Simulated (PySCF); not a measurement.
# ECD: `CC(=S)[C@@H](C)[C@@H](C)F`, C$_{6}$H$_{11}$FS

Molfile (atoms numbered from 1):
```
C6H11FS
     RDKit          3D

 19 18  0  0  0  0  0  0  0  0999 V2000
   -2.2794   -0.5172    0.4557 C   0  0  0  0  0  0  0  0  0  0  0  0
   -1.3902   -0.3695   -0.7223 C   0  0  0  0  0  0  0  0  0  0  0  0
   -1.7940   -0.9765   -2.1762 S   0  0  0  0  0  0  0  0  0  0  0  0
   -0.0564    0.3057   -0.5468 C   0  0  1  0  0  0  0  0  0  0  0  0
   -0.1044    1.4987    0.4074 C   0  0  0  0  0  0  0  0  0  0  0  0
    0.9677   -0.7584   -0.0854 C   0  0  1  0  0  0  0  0  0  0  0  0
    2.4072   -0.2723   -0.1212 C   0  0  0  0  0  0  0  0  0  0  0  0
    0.6686   -1.1530    1.2063 F   0  0  0  0  0  0  0  0  0  0  0  0
   -3.1332   -1.1442    0.2120 H   0  0  0  0  0  0  0  0  0  0  0  0
   -1.7271   -0.9547    1.2875 H   0  0  0  0  0  0  0  0  0  0  0  0
   -2.6406    0.4585    0.7820 H   0  0  0  0  0  0  0  0  0  0  0  0
    0.2801    0.6365   -1.5346 H   0  0  0  0  0  0  0  0  0  0  0  0
   -0.2466    1.1689    1.4331 H   0  0  0  0  0  0  0  0  0  0  0  0
    0.8234    2.0615    0.3492 H   0  0  0  0  0  0  0  0  0  0  0  0
   -0.9185    2.1652    0.1324 H   0  0  0  0  0  0  0  0  0  0  0  0
    0.8526   -1.6586   -0.7041 H   0  0  0  0  0  0  0  0  0  0  0  0
    2.6630    0.0517   -1.1252 H   0  0  0  0  0  0  0  0  0  0  0  0
    2.5485    0.5511    0.5731 H   0  0  0  0  0  0  0  0  0  0  0  0
    3.0696   -1.0841    0.1697 H   0  0  0  0  0  0  0  0  0  0  0  0
  1  2  1  0
  2  3  2  0
  2  4  1  0
  4  5  1  0
  4  6  1  0
  6  7  1  0
  6  8  1  0
  1  9  1  0
  1 10  1  0
  1 11  1  0
  4 12  1  6
  5 13  1  0
  5 14  1  0
  5 15  1  0
  6 16  1  6
  7 17  1  0
  7 18  1  0
  7 19  1  0
M  END
```

Level of theory: TDDFT CAM-B3LYP/def2-SVPD circular dichroism and optical rotation, one conformer, gas phase (PySCF). Geometry: GFN2-xTB.

The molecule is flexible and this is one conformer; a measurement averages over conformers. States above about 7.7 eV (minus the energy of the highest occupied orbital) lie near or above the ionisation threshold and depend on the basis.

**Question.** Assign R or S to each stereocentre.

**Answer.** C4 S, C6 R.

**Question.** List the lowest 16 singlet excitations with oscillator and rotatory strengths.

**Answer.** Rotatory strengths R in 10⁻⁴⁰ esu² cm², velocity form and length form (origin at the centre of mass); f in length form.
| state | E (eV) | λ (nm) | f | R (velocity) | R (length) | main |
| --- | --- | --- | --- | --- | --- | --- |
| 1 | 2.55 | 487 | 6e-05 | -5.6 | -5.3 | HOMO→LUMO 0.99 |
| 2 | 5.61 | 221 | 0.261 | -1.1 | -1.5 | HOMO−1→LUMO 0.94 |
| 3 | 6.10 | 203 | 0.063 | -15.2 | -16.9 | HOMO→LUMO+1 0.68, HOMO→LUMO+3 0.10 |
| 4 | 6.19 | 200 | 0.013 | +64.0 | +65.5 | HOMO−2→LUMO 0.63, HOMO−3→LUMO 0.15 |
| 5 | 6.57 | 189 | 0.014 | -8.2 | -8.3 | HOMO→LUMO+4 0.48, HOMO→LUMO+3 0.37 |
| 6 | 6.93 | 179 | 0.003 | -16.8 | -16.3 | HOMO−4→LUMO 0.84 |
| 7 | 7.00 | 177 | 0.0009 | +2.6 | +2.2 | HOMO→LUMO+2 0.55, HOMO→LUMO+3 0.14 |
| 8 | 7.05 | 176 | 0.017 | +5.6 | +5.6 | HOMO→LUMO+4 0.34, HOMO→LUMO+3 0.18 |
| 9 | 7.14 | 174 | 0.025 | -8.9 | -9.5 | HOMO−3→LUMO 0.79, HOMO−2→LUMO 0.16 |
| 10 | 7.38 | 168 | 0.053 | -10.9 | -10.2 | HOMO→LUMO+5 0.49, HOMO→LUMO+1 0.15 |
| 11 | 7.71 | 161 | 0.016 | +4.1 | +4.4 | HOMO→LUMO+6 0.48, HOMO→LUMO+8 0.15 |
| 12 | 7.74 | 160 | 0.015 | +13.3 | +12.9 | HOMO−1→LUMO+1 0.70 |
| 13 | 7.83 | 158 | 0.037 | -31.6 | -32.5 | HOMO−5→LUMO 0.69, HOMO−2→LUMO 0.10 |
| 14 | 7.98 | 155 | 0.068 | -2.1 | -3.5 | HOMO→LUMO+7 0.63, HOMO→LUMO+2 0.13 |
| 15 | 8.10 | 153 | 0.029 | -28.0 | -28.2 | HOMO→LUMO+8 0.38, HOMO→LUMO+9 0.14 |
| 16 | 8.27 | 150 | 0.013 | -6.8 | -6.2 | HOMO→LUMO+9 0.65, HOMO→LUMO+8 0.09 |

Among the states computed, the strongest CD band (largest |R|) is state 4. The largest dissymmetry factor in size, g = 4R/(D+G), with D and G the electric and magnetic dipole strengths, is -0.27 for state 1 (velocity form, f = 8e-05), among bands with |R| over 0.5. The mirror image has the same energies and oscillator strengths and all R with the opposite sign.

Run time: the PySCF run behind this (19 atoms in its input) took 5.4 min (wall time) on one thread of Arm Neoverse V1, with a peak memory of 1.2 GiB. The host was shared, so the time is rough.
